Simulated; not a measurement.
Relaxation path of O3Zr (start arrangement: zigzag chain, atoms in the order O-O-Zr-O). Calculation: B3LYP (VWN5)-D3(BJ)/def2-TZVP with def2 ECPs, restricted.

```xyz
4

O     -0.5357     0.0000    -2.7965
O      0.5357     0.0000    -0.9322
Zr    -0.5357     0.0000     0.9322
O      0.5357     0.0000     2.7965
```
Charge 0, spin multiplicity 1.

Energy above the end point at the optimiser's evaluations (trial steps that it rejected included):

```
evaluation | kcal/mol
        1 | ############################## 160.77
        2 | ################### 100.64
        3 | ############## 77.60
        4 | ########## 54.77
        5 | ###### 32.74
        6 | #### 21.87
        7 | # 5.20
        8 |  1.03
        9 |  0.03
       10 |  0.00
       11 |  0.00
       12 |  0.00
```

Distances along the way (Å):

| evaluation | O1–O2 | O1–Zr3 |
|---|---|---|
| 1 | 2.15 | 3.73 |
| 3 | 1.98 | 3.35 |
| 5 | 1.52 | 2.86 |
| 7 | 1.44 | 2.34 |
| 9 | 1.49 | 2.13 |
| 12 | 1.49 | 2.12 |

Outcome: the atoms rearrange to a network that is planar, 4 bonds (1 O with 1 neighbour, 2 O with 2 neighbours, 1 Zr with 3 neighbours); first-order saddle, 187i cm⁻¹ (Cs). Spin–orbit coupling is left out, which matters for heavy atoms. The multiplicity was held at 1; other spin states were not compared, and one may lie lower. The symmetry of the start probably held the run here. Following the imaginary mode down leads 16.4 kcal/mol lower, to a minimum (three-dimensional, 4 bonds (1 O with 1 neighbour, 2 O with 2 neighbours, 1 Zr with 3 neighbours); Cs).
